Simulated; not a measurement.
All-electron atom: U I in [Rn] 5f3 6d1 7s2. All-electron calculation, scalar-relativistic Kohn-Sham, r2SCAN, spin-polarised, spherical densities, finite nucleus; open shells are filled with parallel spins first (spin-orbit coupling, left out, can overturn this in heavy ions); meta-GGA in the generalised Kohn-Sham scheme; Fermi nuclear charge, rms radius 5.8571 fm. Program: a radial shooting solver on a logarithmic mesh with Libxc functionals.

Local quantities along the radius. ELF = 1/(1 + alpha^2) is the electron localisation function; alpha = (tau - tau_W)/tau_unif compares the Pauli kinetic energy density with that of the uniform gas (summed over spins). tau is taken from the large components.

```
   r/bohr * ELF (the largest magnitude, 1, reaches the edge; | marks zero)
0.0006412 |                                                      *
0.0007524 |                                                      *
 0.000883 |                                                      *
 0.001045 |                                                      *
 0.001226 |                                                      *
 0.001438 |                                                      *
 0.001688 |                                                      *
 0.001981 |                                                      *
 0.002325 |                                                      *
 0.002728 |                                                      *
 0.003227 |                                                      *
 0.003787 |                                                      *
 0.004444 |                                                      *
 0.005215 |                                                     *
  0.00612 |                                                     *
 0.007182 |                                                    *
 0.008428 |                                                  *
  0.00997 |                                              *
   0.0117 |                                       *
  0.01373 |                             *
  0.01611 |                     *
  0.01891 |                  *
  0.02219 |                   *
  0.02604 |                         *
   0.0308 |                                 *
  0.03614 |                                       *
  0.04242 |                                        *
  0.04978 |                                    *
  0.05841 |                            *
  0.06855 |                    *
  0.08044 |                   *
  0.09516 |                           *
   0.1117 |                                   *
    0.131 |                                      *
   0.1538 |                               *
   0.1805 |                   *
   0.2118 |                *
   0.2485 |                           *
    0.294 |                                     *
    0.345 |                                      *
   0.4049 |                              *
   0.4751 |                  *
   0.5575 |                  *
   0.6543 |                             *
   0.7678 |                                   *
   0.9083 |                              *
    1.066 |                      *
    1.251 |                    *
    1.468 |                          *
    1.723 |                               *
    2.021 |                            *
    2.372 |                    *
    2.806 |           *
    3.293 |           *
    3.864 |                   *
    4.535 |                           *
    5.322 |                               *
    6.245 |                           *
    7.329 |                *
    8.669 |    *
    10.17 |*
    11.94 *
```

On this mesh the ELF has minima near r = 0.019, 0.080, 0.21, 0.56, 1.3, 3.3 bohr, which separate the shells, and maxima near 0.042 (0.74), 0.13 (0.70), 0.34 (0.71), 0.77 (0.65), 1.7 (0.58), 5.3 (0.58).

The calculation behind this needed 0.43 s on one thread (processor not recorded).
